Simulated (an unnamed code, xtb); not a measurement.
One start, two levels: CH8NSi2 (charge +1), drawn as C[SiH2]N[SiH2+].

```xyz
12

N      0.5974    -0.9593     0.1523
Si    -0.4315     0.4943    -0.0292
C      0.0583     1.4083    -1.5807
Si     0.1087    -1.7653     1.6735
H      1.5755    -0.6208     0.2918
H     -0.2518     1.3824     1.1298
H     -1.8433     0.0941    -0.1316
H      1.1218     1.7150    -1.5085
H     -0.5797     2.3085    -1.6959
H     -0.0767     0.7440    -2.4589
H     -1.3156    -2.0691     1.8794
H      1.0369    -2.7320     2.2780
```
Charge +1, spin multiplicity 1.

With GFN2-xTB as run in xtb 6.7.1 the first stationary point (minimum) lies 102.3 kJ/mol below the start; the intended bonds are there; point group C1.

Problem. What does PBE-D3(BJ)/def2-TZVP, restricted in the unnamed code give from the same start?

Solution. The same connectivity: the first stationary point (minimum) lies 100.0 kJ/mol below the start; the intended bonds are there; point group C1.
Bond lengths (Å): N1–Si2 1.840, N1–Si4 1.650, N1–H5 1.026, Si2–C3 1.853, Si2–H6 1.487, Si2–H7 1.490, C3–H8 1.099, C3–H9 1.101, C3–H10 1.099, Si4–H11 1.478, Si4–H12 1.481; angles (°): Si2–N1–Si4 127.7, Si2–N1–H5 115.4, Si4–N1–H5 116.9, N1–Si2–C3 108.8, N1–Si2–H6 104.0, N1–Si2–H7 101.0, C3–Si2–H6 114.5, C3–Si2–H7 115.1, H6–Si2–H7 111.9, Si2–C3–H8 111.5, Si2–C3–H9 108.8, Si2–C3–H10 111.8, H8–C3–H9 107.5, H8–C3–H10 109.1 (the first ones only). PBE-D3(BJ): Another start of this set ends 2.48 kJ/mol lower at this level (C[SiH2][SiH]=[NH2+]; C1). Bonds are judged by distance (1.2 times the sum of covalent radii, 1.32 for bridging hydrogen, 1.5 where pieces are held stiffly; atoms across a flat four-ring of two O, N, S or halogen bridges, and doubly bridged s-block atoms, are not joined).
